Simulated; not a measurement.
Geometry optimisation, UKS PBE0/6-31G.

Input file:

```yaml
crystal:
  periodic: [false, false, false]
  atoms:
    - { symbol: Si, position_ang: [-0.785601, 1.035789, -0.824142] }
    - { symbol: C, position_ang: [0.538141, -1.836511, -0.436325] }
    - { symbol: H, position_ang: [-1.35175, -0.121943, -1.579438] }
    - { symbol: H, position_ang: [-1.375438, 2.30663, -1.370913] }
    - { symbol: C, position_ang: [-1.054156, 0.955209, 1.03892] }
    - { symbol: H, position_ang: [2.202317, 0.696199, 0.483218] }
    - { symbol: F, position_ang: [0.872659, 1.14767, -1.170121] }
    - { symbol: H, position_ang: [1.08161, -1.18629, 0.235982] }
    - { symbol: F, position_ang: [2.136614, 0.370401, 1.345225] }
    - { symbol: H, position_ang: [0.927163, -2.852035, -0.322988] }
    - { symbol: H, position_ang: [-0.52503, -1.844023, -0.187976] }
    - { symbol: H, position_ang: [0.682671, -1.518165, -1.470257] }
    - { symbol: H, position_ang: [-2.103755, 0.718499, 1.248034] }
    - { symbol: H, position_ang: [-0.82684, 1.923121, 1.496007] }
    - { symbol: H, position_ang: [-0.418705, 0.205449, 1.514675] }
magnetization:
  spin_polarized: true
basis:
  gaussian: { orbitals: "6-31G" }
hamiltonian:
  xc: pbe0
relax:
  f_tol: 0.03
  max_steps: 50
output:
  orbitals: {}
```

Launched with:

```bash
$ dft run input.yaml --threads 2 --pin off --max-ram 3072MiB --backend cpu --events-out ev --progress --plain --runs-dir out
```

Where does it end, and by what steps?

The forces met the threshold. Limits of this set-up: no polarisation functions. After 9 steps the energy has fallen by 0.344 eV; H12 moved furthest, 0.72 Å.

```tsv
step	energy less start (eV)	largest force component (eV/Å)	accepted
0	0.0000	1.481	yes
1	-0.1872	0.654	yes
2	-0.2862	0.747	yes
3	-0.3202	0.213	yes
4	-0.3157	0.532	no
5	-0.3318	0.157	yes
6	-0.3377	0.104	yes
7	-0.3406	0.177	yes
8	-0.3431	0.075	yes
9	-0.3439	0.008	yes
```

```xyz
15
Properties=species:S:1:pos:R:3
Si -0.804 1.405 -0.721
C 0.684 -2.354 -0.494
H -1.155 0.198 -1.534
H -1.382 2.651 -1.321
C -1.148 1.211 1.121
H 1.796 0.869 0.261
F 0.917 1.593 -0.871
H 1.205 -1.558 0.044
F 1.978 0.355 1.056
H 1.101 -3.320 -0.200
H -0.381 -2.335 -0.248
H 0.810 -2.221 -1.572
H -2.091 0.682 1.291
H -1.198 2.185 1.616
H -0.331 0.638 1.573
```

The run took 29 s on 2 threads of Arm Neoverse V2, with other jobs on the host, peak memory 0.23 GiB.
